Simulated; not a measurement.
The numbers below are computed, except where a source is named.
All-electron atom: La3+ in [Kr] 4d9.75 5s2 5p6 6s0.25 (fractional occupations, a model configuration).

Code: a radial shooting solver on a logarithmic mesh with Libxc functionals. Model: scalar-relativistic Kohn-Sham, PBE, spin-polarised, spherical densities, finite nucleus; open shells are filled with parallel spins first (spin-orbit coupling, left out, can overturn this in heavy ions); Fermi nuclear charge, rms radius 4.855 fm.

Energy parts (eV):
part                      energy
total                 -231041.11
kinetic                244373.07
electron-nucleus      -557667.93
Hartree                 87757.09
exchange-correlation    -5503.34

Orbitals (lengths in bohr, moments of r in powers of bohr; <r^-3> diverges for s and p1/2; r(90%) holds 90 % of the orbital's charge):
| orbital | occ. | eigenvalue (eV) | <r^-3> | <r^2> | r(90%) | <r^4> |
|---|---|---|---|---|---|---|
| 1s up | 1 | -38776.33 | - | 0.0008538 | 0.0452 | 1.918e-06 |
| 1s down | 1 | -38776.33 | - | 0.0008538 | 0.0452 | 1.918e-06 |
| 2s up | 1 | -6196.768 | - | 0.01362 | 0.166 | 0.0003186 |
| 2s down | 1 | -6196.653 | - | 0.01362 | 0.166 | 0.0003186 |
| 2p up | 3 | -5557.100 | 7486 | 0.01084 | 0.153 | 0.0002326 |
| 2p down | 3 | -5557.010 | 7486 | 0.01084 | 0.153 | 0.0002326 |
| 3s up | 1 | -1347.307 | - | 0.09290 | 0.418 | 0.01307 |
| 3s down | 1 | -1347.252 | - | 0.09290 | 0.418 | 0.01307 |
| 3p up | 3 | -1143.024 | 1486 | 0.09294 | 0.424 | 0.01366 |
| 3p down | 3 | -1142.960 | 1486 | 0.09293 | 0.424 | 0.01366 |
| 3d up | 5 | -849.5284 | 203.9 | 0.07968 | 0.407 | 0.01145 |
| 3d down | 5 | -849.4308 | 203.9 | 0.07967 | 0.407 | 0.01144 |
| 4s up | 1 | -293.6872 | - | 0.4812 | 0.938 | 0.3363 |
| 4s down | 1 | -293.3716 | - | 0.4812 | 0.938 | 0.3364 |
| 4p up | 3 | -227.1282 | 318.4 | 0.5434 | 1.00 | 0.4410 |
| 4p down | 3 | -226.8155 | 318.3 | 0.5436 | 1.01 | 0.4413 |
| 4d up | 5 | -130.7484 | 35.87 | 0.6761 | 1.15 | 0.7414 |
| 4d down | 4.75 | -130.4487 | 35.86 | 0.6766 | 1.15 | 0.7428 |
| 5s up | 1 | -63.5061 | - | 2.611 | 2.18 | 9.842 |
| 5s down | 1 | -63.4036 | - | 2.611 | 2.18 | 9.834 |
| 5p up | 3 | -46.3074 | 50.46 | 3.392 | 2.50 | 17.00 |
| 5p down | 3 | -46.2077 | 50.48 | 3.386 | 2.50 | 16.92 |
| 5d up | 0 | -24.4291 | 3.742 | 6.279 | 3.48 | 61.88 |
| 5d down | 0 | -24.2611 | 3.795 | 6.185 | 3.45 | 59.46 |
| 6s up | 0.25 | -21.1364 | - | 13.06 | 4.83 | 237.5 |
| 6s down | 0 | -20.7323 | - | 12.67 | 4.74 | 222.8 |
| 6p up | 0 | -16.7244 | 10.06 | 17.63 | 5.61 | 431.4 |

The highest occupied level is 6s up at -21.136 eV. The configuration is held as typed, so some empty levels lie below it. The density falls to 0.001 e/bohr^3 at r = 3.70 bohr. The electron density at the nucleus is 3.648e+05 e/bohr^3 (large components only). Spin moment in Bohr magnetons: 0.5.

Run time: the run behind this needed 0.31 s on one thread (processor not recorded).
